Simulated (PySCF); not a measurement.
C4H8GeO.
Atom-mapped SMILES: `[CH2:1]=[CH:2][C:3](=[CH2:4])[O:5][GeH3:6]` (hydrogens: H7, H8 on C1; H9 on C2; H10, H11 on C4; H12, H13, H14 on Ge6)

Method used: core-valence-separated Tamm–Dancoff BHandHLYP/aug-pcX-1 (pcseg-1 on H, def2-SVPD on Ge) in PySCF, non-relativistic, gas phase, PBE0-D3(BJ)/def2-SVP geometry.

Computed oxygen K-edge spectrum, Gaussian lines of 0.5 eV full width, highest printed point 100; it ends one width below the last computed root. No empirical shift is added; at this level the pattern usually sits a few eV under experiment.

photon energy (eV), absorption and a bar:
```
    531.4          1 
    531.5          4 #
    531.6         13 ####
    531.7         29 #########
    531.8         55 ################
    531.9         83 #########################
    532.0        100 ##############################
    532.1         97 #############################
    532.2         76 #######################
    532.3         50 ###############
    532.4         32 ##########
    532.5         27 ########
    532.6         32 #########
    532.7         37 ###########
    532.8         37 ###########
    532.9         30 #########
    533.0         20 ######
    533.1         10 ###
    533.2          4 #
    533.3          1 
    533.4          1 
    533.5          1 
    533.6          2 
    533.7          5 #
    533.8          9 ###
    533.9         14 ####
    534.0         18 #####
    534.1         21 ######
    534.2         25 #######
    534.3         34 ##########
    534.4         47 ##############
    534.5         60 ##################
    534.6         67 ####################
    534.7         70 #####################
    534.8         70 #####################
```

Task: Where are the maxima, and which lines make them up?

Result: 2 maxima:
- 532.0 eV: O5 (oxygen bonded to C and Ge), 532.03 eV, f = 0.022, 100 % of the height at the exact maximum
- 532.7 eV: O5 (oxygen bonded to C and Ge), 532.76 eV, f = 0.008, 99 % of the height at the exact maximum

Further lines of some strength in the range: O5, 534.02 eV, f = 0.004; O5, 534.55 eV, f = 0.012.

Roots within 0.03 eV on the same or equivalent atoms count as one line; shares under 12 % aren't listed.

Vibrational structure and lifetime widths aren't in the curve. The ionisation threshold wasn't computed; near and above it a finite basis only mimics Rydberg series and continuum. Relativistic effects, spin–orbit coupling among them, are left out although an element past zinc is present.

The values belong to the conformer `[CH2:1]=[CH:2][C:3](=[CH2:4])[O:5][GeH3:6]`: C1–C2–C3–C4 180°, C2–C3–O5–Ge6 180°.

Timing: the PySCF run behind this (14 atoms in its input) took 58 s of wall time on one thread (processor not recorded).
